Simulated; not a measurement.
Results of a calculation; reference values are marked as such.
Question: The mean radii <r> (bohr) of the occupied orbitals of an atom or ion are listed with their occupations. Code: a radial shooting solver on a logarithmic mesh with Libxc functionals. Model: scalar-relativistic Kohn-Sham, LB94 model potential, spin-polarised, spherical densities, finite nucleus; Fermi nuclear charge, rms radius of each element as measured or else 0.836 A^(1/3) + 0.57 fm.

orbital  occ.      <r>
1s up       1  0.01178
1s down     1  0.01178
2s up       1  0.04902
2s down     1  0.04904
2p up       3  0.04686
2p down     3  0.04689
3s up       1   0.1208
3s down     1   0.1206
3p up       3   0.1244

Name the element and its charge. Open shells, if any, are filled with parallel spins first.

Answer: Z = 101, mendelevium, charge +86: Md86+ in [Ne] 3s2 3p3. The 1s radius gives Z: for a bare nucleus <r> = (2 gamma + 1)/(2Z) with gamma = sqrt(1 - (Z/c)^2), 0.01164 bohr for Z = 101, and screening makes it slightly larger (0.01178 here). The occupations add up to 15, and the charge is Z minus that.

The run behind this took 0.13 s on one thread (processor not recorded).
